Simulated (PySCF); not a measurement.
Below is a simulated gas-phase Cl 2p photoelectron spectrum of C2H6Al2Cl4 ((Cl2Al-mu-Me)2).

Every computed line was given a Gaussian of 0.6 eV full width at half maximum and an area set by the number of equivalent atoms (split 2:1 within a doublet); the highest printed point is 100. Computed, not measured: PySCF, delta-SCF UKS SCAN, pcX-2 on the ionised atom, pcseg-1 elsewhere, spin-free X2C.

binding energy (eV), intensity and a bar:
```
    205.1          0 
    205.2          1 
    205.3          3 #
    205.4          9 ###
    205.5         19 ######
    205.6         37 ###########
    205.7         59 ##################
    205.8         82 #########################
    205.9         98 #############################
    206.0        100 ##############################
    206.1         87 ##########################
    206.2         66 ####################
    206.3         42 #############
    206.4         23 #######
    206.5         11 ###
    206.6          4 #
    206.7          2 
    206.8          1 
    206.9          1 
    207.0          3 #
    207.1          6 ##
    207.2         13 ####
    207.3         23 #######
    207.4         35 ###########
    207.5         46 ##############
    207.6         50 ###############
    207.7         48 ##############
    207.8         39 ############
    207.9         27 ########
    208.0         16 #####
    208.1          8 ##
    208.2          4 #
    208.3          1 
    208.4          0 
    208.5          0
```

Task: Count the maxima, the lines and the sites behind this envelope.

Result: The curve has 2 maxima (at 206.0 and 207.6 eV). Under it lie 2 lines from 1 inequivalent chlorine site, drawn as a 2p3/2, 2p1/2 pair.

Task: Decompose the envelope and assign each component. Bonds: Al1–Cl2, Al1–Cl3, Al1–C4, Al1–C8, C4–Al5, Al5–Cl6, Al5–Cl7, Al5–C8. Hydrogens: H9, H10, H11 on C4; H12, H13, H14 on C8.

Result: 
| position (eV) | relative area | line | atoms | environment |
| --- | --- | --- | --- | --- |
| 205.96 | 2.67 | Cl 2p3/2 | Cl2/Cl3/Cl6/Cl7 | chlorine bonded to Al |
| 207.62 | 1.33 | Cl 2p1/2 | Cl2/Cl3/Cl6/Cl7 | chlorine bonded to Al |

Shake-up satellites, vibrational structure and lifetime widths aren't simulated. Topologically equivalent atoms share the value of their first member; where this conformer doesn't relate them by symmetry, their own values could differ. The 2p values aren't plain energy differences: one relaxed spin-free 2p hole is combined with a matrix within the shell (ground-state 2p orbital-energy differences and spin–orbit coupling). 2p3/2, the mean of its two sublevels, lies a third of the splitting below the shell's mean and 2p1/2 two thirds above it; the statistical areas are 2:1. 2p1/2 minus 2p3/2 (ligand field included): Cl 1.65 eV. Geometry: PBE0-D3(BJ)/def2-SVP; no solvent, vibrations or thermal averaging.

Time and hardware: the PySCF run behind this (14 atoms in its input) took 39 s of wall time on one thread of Arm Neoverse V2, with a peak memory of 0.77 GiB. The host was shared with other jobs, which can slow a run.
